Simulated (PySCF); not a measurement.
Isomers of C6H9FOSi, one GFN2-xTB conformer each. Single-point energies are computed at PBE0/pcSseg-1 (PySCF, gas phase, no added dispersion term), electronic only.

| SMILES | GFN2-xTB relative energy (kJ/mol) |
| --- | --- |
| C[SiH2]c1ccc(CF)o1 | 117.5 |
| C#C/C=C(\CCF)[SiH2]O | 183.2 |
| C[SiH](C)c1occc1F | 134.8 |
| C#C[C@@H]1COC[C@@H](F)[SiH2]1 | 286.6 |
| CCC1=C[Si@H](F)C=CO1 | 0.0 |
| C#C[C@@H]1COC[C@H](F)[SiH2]1 | 281.2 |

Conformers: `[CH3:1][SiH2:2][c:3]1[cH:4][cH:5][c:6]([CH2:7][F:8])[o:9]1` with C1–Si2–C3–C4 -59°, C5–C6–C7–F8 -78°; `[CH:1]#[C:2]/[CH:3]=[C:4](\[CH2:5][CH2:6][F:7])[SiH2:8][OH:9]` with C3–C4–C5–C6 86°, C4–C5–C6–F7 66°, C3–C4–Si8–O9 -162°, C4–Si8–O9–H 49°; `[CH3:1][SiH:2]([CH3:3])[c:4]1[o:5][cH:6][cH:7][c:8]1[F:9]` with C1–Si2–C4–O5 60°; `[CH:1]#[C:2][C@@H:3]1[CH2:4][O:5][CH2:6][C@@H:7]([F:8])[SiH2:9]1` with C2–C3–C4–O5 176°, C3–C4–O5–C6 76°, C4–O5–C6–C7 -69°, O5–C6–C7–F8 -72°; `[CH3:1][CH2:2][C:3]1=[CH:4][Si@H:5]([F:6])[CH:7]=[CH:8][O:9]1` with C1–C2–C3–C4 106°; `[CH:1]#[C:2][C@@H:3]1[CH2:4][O:5][CH2:6][C@H:7]([F:8])[SiH2:9]1` with C2–C3–C4–O5 180°, C3–C4–O5–C6 74°, C4–O5–C6–C7 -74°, O5–C6–C7–F8 178°.

Question: What does PBE0/pcSseg-1 give for the same structures?

Answer: 
| SMILES | PBE0/pcSseg-1 E (Eh) | PBE0/pcSseg-1 (kJ/mol) | GFN2-xTB (kJ/mol) | point group |
| --- | --- | --- | --- | --- |
| CCC1=C[Si@H](F)C=CO1 | -698.02726 | 0.0 | 0.0 | C1 |
| C[SiH](C)c1occc1F | -697.97503 | 137.1 | 134.8 | C1 |
| C[SiH2]c1ccc(CF)o1 | -697.96314 | 168.4 | 117.5 | C1 |
| C#C/C=C(\CCF)[SiH2]O | -697.92640 | 264.8 | 183.2 | C1 |
| C#C[C@@H]1COC[C@@H](F)[SiH2]1 | -697.88889 | 363.3 | 286.6 | C1 |
| C#C[C@@H]1COC[C@H](F)[SiH2]1 | -697.88791 | 365.9 | 281.2 | C1 |

Both levels put the same isomer lowest; measured from each level's own lowest isomer, the values differ by up to 84.7 kJ/mol (C#C[C@@H]1COC[C@H](F)[SiH2]1: 281.2 against 365.9). As drawn, the lowest has an Si–F bond and a C=C bond outside aromatic rings, which the highest lacks; the highest has a C≡C bond, which the lowest lacks. Neighbours about 10 kJ/mol apart or less (C#C[C@@H]1COC[C@@H](F)[SiH2]1 and C#C[C@@H]1COC[C@H](F)[SiH2]1) can change places with a better method, another conformer or zero-point energy. C#C[C@@H]1COC[C@@H](F)[SiH2]1 and C#C[C@@H]1COC[C@H](F)[SiH2]1 are stereoisomers, 2.6 kJ/mol apart in the conformers taken.

Question: Which frontier levels, dipoles and rotational constants go with these structures?

Answer: 
| SMILES | HOMO (eV, PBE0/pcSseg-1) | LUMO (eV) | dipole (D) | A, B, C (MHz) |
| --- | --- | --- | --- | --- |
| CCC1=C[Si@H](F)C=CO1 | -7.23 | -0.44 | 2.40 | 2483, 904.1, 751.1 |
| C[SiH](C)c1occc1F | -6.69 | -0.14 | 0.80 | 2088, 1076, 773.4 |
| C[SiH2]c1ccc(CF)o1 | -6.78 | -0.47 | 2.52 | 3739, 629.1, 581.4 |
| C#C/C=C(\CCF)[SiH2]O | -7.19 | -1.43 | 2.53 | 1929, 940.2, 683.7 |
| C#C[C@@H]1COC[C@@H](F)[SiH2]1 | -7.43 | 0.60 | 2.21 | 2480, 981.4, 786.5 |
| C#C[C@@H]1COC[C@H](F)[SiH2]1 | -7.54 | 0.44 | 1.04 | 2490, 948.9, 731.3 |

Run times: 6 timed runs behind this (PBE0/pcSseg-1 NMR shielding; inputs of 18 atoms) needed 29 s to 1.8 min of wall time each (median 52 s), on one thread of various Arm Neoverse and Intel Xeon processors (where recorded). Some hosts were shared, so the times are rough.
